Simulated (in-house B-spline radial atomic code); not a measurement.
Radial electron density of the neptunium ion Np⁶⁺, [Rn] 5f1. Computed with a radial B-spline atomic code at the basis-set limit: scalar-relativistic (X2C) B97-1, spin-polarised, spherical fractional occupations, Fermi nucleus of rms radius 5.74355 fm.

Caution: exact exchange at fractional occupations of open shells leaves self-interaction of up to several eV.

One-electron X2C: radii and densities carry no picture-change correction, so inner-shell <1/r> comes out high (for 1s by about 2 % at Z = 33, 5 % at 54, 10 % at 75, 30 % at 118) and <r> low.

Columns: r (bohr), 4πr²n(r) (electrons per bohr), bar.

```
0.000215     6.78 ##
0.000267     8.88 ##
0.000331    11.52 ###
0.000411    14.87 ####
0.000511    19.11 #####
0.000634    24.35 ######
0.000787    30.85 #######
0.000977    38.81 #########
 0.00121    48.28 ############
 0.00151    59.87 ##############
 0.00187    72.75 ##################
 0.00232    87.16 #####################
 0.00288    102.4 #########################
 0.00358    117.6 ############################
 0.00444    130.8 ###############################
 0.00551    140.5 ##################################
 0.00685    144.7 ###################################
  0.0085    142.3 ##################################
  0.0106    133.9 ################################
  0.0131    123.8 ##############################
  0.0163    117.6 ############################
  0.0202    122.5 #############################
  0.0251    141.1 ##################################
  0.0311    166.2 ########################################
  0.0386    182.8 ############################################
  0.0479    177.4 ###########################################
  0.0595    155.6 #####################################
  0.0739    143.6 ###################################
  0.0917    158.5 ######################################
   0.114    176.4 ##########################################
   0.141    159.5 ######################################
   0.176      119 #############################
   0.218    109.3 ##########################
   0.271    126.2 ##############################
   0.336    115.7 ############################
   0.417    74.67 ##################
   0.518    47.09 ###########
   0.643    40.39 ##########
   0.798    31.98 ########
    0.99    20.15 #####
    1.23    13.21 ###
    1.53    9.188 ##
    1.89    4.893 #
    2.35    1.552 
    2.92    0.268 
    3.63  0.02179 
     4.5 0.0007503 
    5.59 8.197e-06
```

On this grid the curve has 4 maxima, near 0.00685, 0.0386, 0.114, 0.271 bohr.

The 6p up radial function P(r) = rR(r), positive near the nucleus:

| r (bohr) | P |
| --- | --- |
| 0.000411 | 0.001212 |
| 0.000634 | 0.002145 |
| 0.000977 | 0.003843 |
| 0.00151 | 0.007016 |
| 0.00232 | 0.01284 |
| 0.00358 | 0.02367 |
| 0.00551 | 0.04294 |
| 0.0085 | 0.07547 |
| 0.0131 | 0.1234 |
| 0.0202 | 0.1766 |
| 0.0311 | 0.1926 |
| 0.0479 | 0.09495 |
| 0.0739 | -0.1353 |
| 0.114 | -0.2565 |
| 0.176 | 0.06441 |
| 0.271 | 0.3635 |
| 0.417 | -0.158 |
| 0.643 | -0.5082 |
| 0.99 | 0.3784 |
| 1.53 | 0.9656 |
| 2.35 | 0.4666 |
| 3.63 | 0.0572 |
| 5.59 | 0.001087 |

Cost: the calculation behind this needed 0.4 s of wall time on one thread (processor not recorded).
